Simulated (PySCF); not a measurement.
C₇H₇, charge +1, singlet, geometry from GFN2-xTB (a state made from the parent by changing its charge); PBE0/6-31G (PySCF).

The PySCF input:
```python
from pyscf import gto, scf, dft

mol = gto.M(
    atom='''
C     2.45724885    0.07247037    0.29911185
C     0.99650364   -0.02105102    0.11433441
C     0.16754823   -1.04043041   -0.05353149
C    -1.11023011   -1.33331955   -0.22560119
C    -1.88058950   -0.15144632   -0.23411092
C    -1.23284951    1.05981521   -0.07258126
C     0.13044809    1.12322324    0.09256531
H     2.73765242   -0.38849595    1.24711163
H     2.96828971   -0.46859874   -0.49690543
H     2.79229410    1.10532260    0.29963118
H    -1.55625303   -2.30561255   -0.34638888
H    -2.94793155   -0.24089871   -0.36705030
H    -1.80766655    1.97601840   -0.07662313
H     0.64513671    2.06669590    0.21910488
''',
    basis='6-31g',
    charge=1,
    verbose=4,
)

mf = dft.RKS(mol)
mf.xc = 'pbe0'
mf.grids.prune = dft.gen_grid.sg1_prune
mf.kernel()
mf.analyze()
```

The log (banner, timings and long lists left out):

```
PySCF version 2.14.0

[INPUT] verbose = 4
[INPUT] num. atoms = 14
[INPUT] num. electrons = 48
[INPUT] charge = 1
[INPUT] spin (= nelec alpha-beta = 2S) = 0
[INPUT] symmetry False subgroup None
[INPUT] Mole.unit = angstrom
[INPUT] Symbol           X                Y                Z      unit          X                Y                Z       unit  Magmom
[...]
nuclear repulsion = 261.370218113354
number of shells = 49
number of NR pGTOs = 182
number of NR cGTOs = 77
basis = 6-31g
ecp = {}

******** <class 'pyscf.dft.rks.RKS'> ********
method = RKS
initial guess = minao
damping factor = 0
level_shift factor = 0
DIIS = <class 'pyscf.scf.diis.CDIIS'>
diis_start_cycle = 1
diis_space = 8
diis_damp = 0
SCF conv_tol = 1e-09
SCF conv_tol_grad = None
SCF max_cycles = 50
direct_scf = True
direct_scf_tol = 1e-13
XC library pyscf.dft.libxc version 7.1.2
    S. Lehtola, C. Steigemann, M. J. T. Oliveira, and M. A. L. Marques,  SoftwareX 7, 1–5 (2018)
XC functionals = pbe0
    C. Adamo and V. Barone,  J. Chem. Phys. 110, 6158 (1999)
    M. Ernzerhof and G. E. Scuseria,  J. Chem. Phys. 110, 5029 (1999)
radial grids:
    Treutler-Ahlrichs [JCP 102, 346 (1995); DOI:10.1063/1.469408] (M4) radial grids

becke partition: Becke, JCP 88, 2547 (1988); DOI:10.1063/1.454033
pruning grids: <function sg1_prune>
grids dens level: 3
symmetrized grids: False
atomic radii adjust function: <function treutler_atomic_radii_adjust>
small_rho_cutoff = 0
Set gradient conv threshold to 3.16228e-05
Initial guess from minao.
tot grids = 74416
init E= -271.770721623816
[...]
cycle= 1 E= -270.141056776743  delta_E= 1.63  |g|= 0.391  |ddm|= 3.67
[...]
cycle= 2 E= -270.016634618713  delta_E= 0.124  |g|= 0.767  |ddm|=  1.3
[...]
cycle= 3 E= -270.187802673852  delta_E= -0.171  |g|= 0.0727  |ddm|= 0.832
[...]
cycle= 4 E= -270.188899243391  delta_E= -0.0011  |g|= 0.0396  |ddm|= 0.118
[...]
cycle= 5 E= -270.189328584596  delta_E= -0.000429  |g|= 0.00891  |ddm|= 0.0427
[...]
cycle= 6 E= -270.189349288778  delta_E= -2.07e-05  |g|= 0.00202  |ddm|= 0.00964
[...]
cycle= 7 E= -270.189350000825  delta_E= -7.12e-07  |g|= 0.00144  |ddm|= 0.00359
[...]
cycle= 8 E= -270.189350605777  delta_E= -6.05e-07  |g|= 0.000201  |ddm|= 0.00162
[...]
cycle= 9 E= -270.18935061908  delta_E= -1.33e-08  |g|= 9.6e-05  |ddm|= 0.000388
[...]
cycle= 10 E= -270.1893506216  delta_E= -2.52e-09  |g|= 1.42e-05  |ddm|= 0.000118
[...]
cycle= 11 E= -270.189350621674  delta_E= -7.47e-11  |g|= 5.85e-06  |ddm|= 2.64e-05
[...]
Extra cycle  E= -270.189350621676  delta_E= -1.93e-12  |g|= 6.04e-06  |ddm|= 1.63e-05
converged SCF energy = -270.189350621676
**** SCF Summaries ****
Total Energy =                        -270.189350621676226
Nuclear Repulsion Energy =             261.370218113354326
One-electron Energy =                 -869.611530588255050
Two-electron Energy =                  338.051961853224498
Two-electron Coulomb Energy =          377.984489908241301
DFT Exchange-Correlation Energy =      -39.932528055016810
HOMO-LUMO gap [eV] =                     3.546546304016466
**** MO energy ****
[...]
 ** Mulliken pop on meta-lowdin orthogonal AOs  **
 ** Mulliken pop  **
 ** Mulliken atomic charges  **
charge of    0C =     -0.33243
charge of    1C =      0.04271
charge of    2C =      0.33281
charge of    3C =     -0.11569
charge of    4C =     -0.04803
charge of    5C =     -0.08629
charge of    6C =     -0.05781
charge of    7H =      0.16989
charge of    8H =      0.16786
charge of    9H =      0.16099
charge of   10H =      0.21903
charge of   11H =      0.18416
charge of   12H =      0.17964
charge of   13H =      0.18315

WARN: System has nonzero charge 1; the dipole moment is origin-dependent.
Location of origin: [0. 0. 0.]

Dipole moment(X, Y, Z, Debye): -0.15344, -1.08491, -0.06927
```
